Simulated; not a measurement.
Computed with an electronic-structure code on PBE0-D4/def2-TZVP structures; ΔE is electronic, products minus reactants. CBS: MP2 limit from def2 TZ/QZ plus the TZ coupled-cluster correction, frozen cores. This one scheme is used for every species. Functionals use def2-TZVPP. Elements past krypton have def2 core potentials. For Sn outer-core shells are correlated without core-valence functions, which leaves a few kJ/mol of doubt a bond. Each species was taken in one conformer, which may not be the lowest.

`O[CH2][SnH2][OH]` + `CNC` → `C[N](C)[SnH2][OH]` + CH₃OH  (ligand exchange at the Sn–C bond)

`O[CH2][SnH2][OH]`:

Cartesian coordinates in Å:
```
O 1.679 0.650 1.134
C 0.513 0.939 0.385
Sn -0.311 -0.939 -0.247
O -1.888 -0.340 -1.277
H 2.071 1.475 1.431
H 0.726 1.539 -0.508
H -0.245 1.467 0.976
H -0.854 -1.918 1.048
H 0.718 -1.816 -1.296
H -2.408 -1.057 -1.645
```

`CNC`:

Cartesian coordinates in Å:
```
C 0.855 0.141 -0.843
N 0.463 -0.155 0.516
C -0.948 0.048 0.748
H 1.914 -0.083 -0.982
H 0.714 1.208 -1.038
H 0.280 -0.412 -1.606
H 0.714 -1.108 0.746
H -1.186 1.111 0.637
H -1.205 -0.242 1.768
H -1.602 -0.508 0.054
```

`C[N](C)[SnH2][OH]`:

Z-matrix (Å, degrees):
```
C
N 1 1.441
H 1 1.094 2 110.9
H 1 1.103 2 113.5 3 -121.4
H 1 1.099 2 110.3 3 118.6
C 2 1.442 1 113.1 3 -179.3
Sn 2 2.015 1 120.4 3 32.1
H 6 1.099 2 110.2 1 59.7
H 6 1.103 2 113.3 1 -60.3
H 6 1.093 2 110.7 1 178.1
O 7 1.966 2 104.1 1 -150.4
H 7 1.708 2 106.0 1 -32.0
H 7 1.707 2 116.2 1 98.5
H 11 0.960 7 111.8 2 47.3
```

CH₃OH:

Z-matrix (Å, degrees):
```
C
O 1 1.409
H 1 1.097 2 112.4
H 1 1.090 2 107.0 3 -118.5
H 1 1.097 2 112.4 3 123.0
H 2 0.959 1 108.5 3 -61.6
```

**Question.** Is it downhill or uphill in electronic energy at CCSD(T)/CBS, and by how much? (Estimate.)

**Answer.** Computed: Downhill: ΔE = -30.4 kJ/mol.

**Question.** What do these levels give: ωB97M-V, B2PLYP, CCSD/def2-TZVPP, CCSD(T)/def2-TZVPP, MP2/CBS(def2), CCSD/CBS(def2)? (An estimate is asked.)

**Answer.** Computed: ωB97M-V -23.7, B2PLYP -25.6, CCSD/def2-TZVPP -26.2, CCSD(T)/def2-TZVPP -28.5, MP2/CBS(def2) -34.2, CCSD/CBS(def2) -28.1 kJ/mol.

Largest T1 diagnostic among the species: 0.013.

In def2-TZVPP, CCSD(T) changes the Hartree–Fock value by −6.3 kJ/mol (the triples alone add −2.3 kJ/mol) and MP2 changes it by −10.1 kJ/mol. The D4 term adds −7.1 kJ/mol with B3LYP and −4.1 kJ/mol with PBE0; it sums over pairs of atoms, weighted by their polarisabilities, and B3LYP, whose exchange is more repulsive, gets the larger term.

B3LYP here is the variant with VWN-RPA as its local correlation; programs differ in this.

Wall times of runs on species here (6 to 14 atoms): PBE0-D4/def2-TZVPP single point (4 runs), 1.2 to 1.9 s each on 2 to 4 threads, plus one NVIDIA H100 GPU for one of the runs; B97M-V/def2-TZVPP single point (2 runs), 4.3 to 5.5 s each on 2 threads; wB97M-V/def2-TZVPP single point (4 runs), 3.3 to 7.5 s each on 2 to 4 threads, plus one NVIDIA H100 GPU for one of the runs; PBE0-D4/def2-TZVP relaxation (4 runs), 6 to 70 s each on 2 to 4 threads, plus one NVIDIA H100 GPU for one of the runs; CCSD(T)/def2-TZVPP single point (4 runs), 4.5 s to 2 min each on 2 to 4 threads, plus one NVIDIA H100 GPU for one of the runs; PBE0-D4/def2-TZVP vibrational analysis (2 runs), 29 to 67 s each on 2 threads. They ran on AMD EPYC 7R13 or Arm Neoverse V2 (where recorded). Some hosts and some GPUs were shared, and the program was a development build.
